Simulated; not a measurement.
Reactions of CH₃InO₂Se, SMILES `O=[C]([SeH])[InH][OH]`.

Computed with an electronic-structure code on PBE0-D4/def2-TZVP structures; ΔE is electronic, products minus reactants. CCSD(T)/CBS adds triple-zeta CCSD(T) − MP2 to the extrapolated MP2 energy (def2 sets, frozen cores). This one scheme is used for every species, atoms too. For atomizations the MP2-based limit and the directly extrapolated one differ by several kJ/mol either way, and by 10 to 25 for some Ge, Se and Sn compounds, so smaller differences from it don't rank the levels. Open shells (•) are unrestricted, without spin–orbit coupling. Spin–orbit coupling would lower the free atoms: a little for C, O; clearly for Se; strongly for In. Elements past krypton have def2 core potentials. Bonds to Br, In, Se are less sure, by a few kJ/mol each and by 10 to 20 or more in all where they break to atoms, as the def2 sets lack core-valence functions. Scalar relativity is left out up to krypton. Each species was taken in one conformer, which may not be the lowest.

| reaction | HF/CBS(def2) (eV) |
| --- | --- |
| `O=[C]([SeH])[InH][OH]` + HBr → `[OH][InH][Br]` + `O=C[SeH]` | -1.85 |
| `O=[C]([SeH])[InH][OH]` + CH₃NH₂ → `C[NH][InH][OH]` + `O=C[SeH]` | -0.24 |
| `O=[C]([SeH])[InH][OH]` + `OB(Cl)Cl` → `[OH][InH][B](Cl)Cl` + `O=C(O)[SeH]` | 1.19 |
| `O=[C]([SeH])[InH][OH]` + HCl → `[OH][InH][Cl]` + `O=C[SeH]` | -1.72 |
| `O=[C]([SeH])[InH][OH]` + `N[SiH2]S` → `[OH][InH][SH]` + `N[SiH2]C(=O)[SeH]` | -0.51 |
| `O=[C]([SeH])[InH][OH]` → C• + 3 H• + In• + 2 O• + Se• | 16.28 |
| `O=[C]([SeH])[InH][OH]` + H₂ → `O=C[SeH]` + `[OH][InH2]` | -0.63 |
| `O=[C]([SeH])[InH][OH]` + `N[SiH2]N` → `[NH2][InH][OH]` + `N[SiH2]C(=O)[SeH]` | 0.47 |
| `O=[C]([SeH])[InH][OH]` + `CN(C)C` → `C[N](C)[InH][OH]` + `CC(=O)[SeH]` | -0.69 |
| `O=[C]([SeH])[InH][OH]` + H₂O → `O=C(O)[SeH]` + `[OH][InH2]` | -0.49 |

Task: Give the CCSD(T)/CBS values in the same order. (Estimate.)

Result: The calculation gave: -1.47, -0.18, 1.22, -1.34, -0.43, 26.74, -0.21, 0.39, -0.71, -0.10 eV.

Largest T1 diagnostic: 0.017, for `[OH][InH2]`.

Wall times of runs on species here (2 to 13 atoms): PBE0-D4/def2-TZVP relaxation (22 runs), 0.15 s to 3 min each on 2 to 4 threads, plus one NVIDIA H100 GPU for one of the runs; PBE0-D4/def2-TZVP vibrational analysis (19 runs), 0.15 s to 6.2 min each on 2 to 4 threads, plus one NVIDIA H100 GPU for one of the runs. They ran on various AMD EPYC, Arm Neoverse and Intel Xeon processors (where recorded). Some hosts and some GPUs were shared, so the times are rough. The program was a development build.
